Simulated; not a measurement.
The numbers below are computed, except where a source is named.
Correlation energies from several functionals, in hartree. Species: Pd [Kr] 4d10; Rf4+ [Rn] 5f14; P4+ [Ne] 3s1; Zn+ [Ar] 3d10 4s1; Ge4+ [Ar] 3d10. Code: a radial shooting solver on a logarithmic mesh with Libxc functionals. Model: non-relativistic Kohn-Sham, PBE, spin-polarised, spherical densities, point nucleus. Every spin shell is full or empty, so the densities are truly spherical. Functionals are evaluated on that one density, not self-consistently.

| functional | Pd | Rf4+ | P4+ | Zn+ | Ge4+ |
|---|---|---|---|---|---|
| PW92 | -4.3417 | -11.044 | -0.93642 | -2.6072 | -2.6717 |
| VWN5 | -4.3608 | -11.087 | -0.94122 | -2.6198 | -2.6845 |
| PZ | -4.3395 | -11.058 | -0.93355 | -2.6023 | -2.6679 |
| Wigner | -2.4561 | -5.4703 | -0.55047 | -1.5241 | -1.5131 |
| Chachiyo | -4.2824 | -10.936 | -0.92096 | -2.5672 | -2.6340 |
| PBEsol | -2.7350 | -7.3985 | -0.48277 | -1.5761 | -1.6082 |
| LYP | -2.3159 | -5.6493 | -0.46530 | -1.3971 | -1.4042 |
| P86 | -2.7351 | -7.4388 | -0.46394 | -1.5603 | -1.5964 |
| PW91 | -2.6075 | -7.1181 | -0.45515 | -1.4945 | -1.5327 |
| AM05 | -4.0378 | -10.471 | -0.84554 | -2.4022 | -2.4679 |
| TPSS | -2.4162 | -6.6501 | -0.40857 | -1.3778 | -1.4116 |
| SCAN | -2.4189 | -6.7086 | -0.40549 | -1.3913 | -1.4008 |
| r2SCAN | -2.4324 | -6.7079 | -0.40933 | -1.3992 | -1.4093 |
| B95 | -2.9222 | -8.3555 | -0.49680 | -1.6468 | -1.7066 |

Time and hardware: 5 timed runs behind this needed 0.13 to 0.36 s of wall time each (median 0.2 s), on one thread (processor not recorded).
